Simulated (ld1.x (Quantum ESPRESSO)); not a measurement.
# PW91 TM semilocal dataset for neptunium, scalar-relativistic all-electron reference.

```json
{"Element": "neptunium (Np)", "Generator": "ld1.x (Quantum ESPRESSO) 7.5", "Type": "norm-conserving Troullier–Martins (semilocal form)", "Functional": "PW91", "Relativity": "scalar-relativistic", "Frozen core": "[Xe] 4f14 5d10", "Valence charge": "15", "Reference configuration": "5f3.5 6s2 6p6 6d1.5 7s2 7p0", "Partial waves": "6s (bound): rc 1.50 bohr; 6p (bound): rc 2.60 bohr; 6d (bound): rc 2.85 bohr; 5f (bound): rc 1.15 bohr", "Local potential": "the f channel", "Core correction": "Bessel-smoothed model core inside 0.65 bohr"}
```

Occupied shells without a wave of their own: 7s. They enter only through the test configuration that unscreens the potential, and ld1.x also counts them in the model core charge.

All-electron outer shells of the reference configuration (PW91, scalar-relativistic, ld1.x):

| shell | level (eV) | outermost node (bohr) | outermost maximum (bohr) |
| --- | --- | --- | --- |
| 5p | -219.71 | 0.40 | 0.69 |
| 5d | -106.87 | 0.42 | 0.78 |
| 6s | -51.45 | 0.76 | 1.31 |
| 6p | -25.11 | 0.87 | 1.58 |
| 5f | -5.88 | 0.43 | 1.02 |
| 7s | -4.55 | 1.70 | 3.34 |
| 6d | -2.71 | 1.04 | 2.29 |
| 7p | -1.22 | 2.15 | 4.79 |

Calculated quality:

```
Cutoffs needed           : 140 Ry and 160 Ry (the cutoffs (Ry, on a coarse ladder) from which the occupation-weighted sum of valence levels, in a spherical-Bessel basis at the reference potential, stays within 10 and 1 mRy of its value at 400 Ry)
Ghost test               : no extra level below or beside the all-electron valence levels (s, p, d, f tested); the semilocal form is local in each channel, so this says nothing of the separable form that plane-wave codes build from it (spherical-Bessel basis up to 400 Ry, 20 bohr box)
Largest excitation error : -1266 meV (all-electron minus pseudo) for 5f4 6s2 6p6 6d0 7s0 7p0, out of 7 test configurations
```

ld1.x takes every shell without a wave as core, so the model core holds the 7s electrons as well and exchange and correlation see them twice. This cancels in the reference configuration, but the file is broken for other ones, and its errors say nothing about a proper core correction.

Generation and tests took about 2.7 s on one core of a shared server CPU.
